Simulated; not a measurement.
Polarisability of the astatine ion At3+, [Hg] 6p2, at imaginary frequency. Method: scalar-relativistic Kohn-Sham, LDA (Slater exchange, Perdew-Wang correlation), spin-unpolarised, spherical densities, finite nucleus; Fermi nuclear charge, rms radius 5.5391 fm; computed with a radial shooting solver on a logarithmic mesh with Libxc functionals. Response by self-consistent Sternheimer equations with the Hartree and adiabatic LDA kernel, the relativistic mass of each level held fixed and spin-orbit coupling left out.

w (hartree)  alpha1(iw) (bohr^3)
0.00266                    11.12
0.0143                     11.12
0.0360                     11.09
0.0697                     11.01
0.118                      10.81
0.186                      10.39
0.280                      9.611
0.413                      8.372
0.605                      6.722
0.892                      4.931
1.35                       3.323
2.12                       2.039
3.59                       1.064
6.94                      0.4123
17.5                     0.09966

Static values: alpha1 = 11.12 bohr^3 (1.648 angstrom^3; uncoupled 18.61). C6 = 77.25, triple-dipole C9 = 593.6 atomic units. One-pole (London) frequency 4 C6 / (3 alpha1^2) = 0.833 hartree, against 1.201 for minus the highest occupied eigenvalue.

Run time: the run behind this needed 2 s of wall time on one thread (processor not recorded).
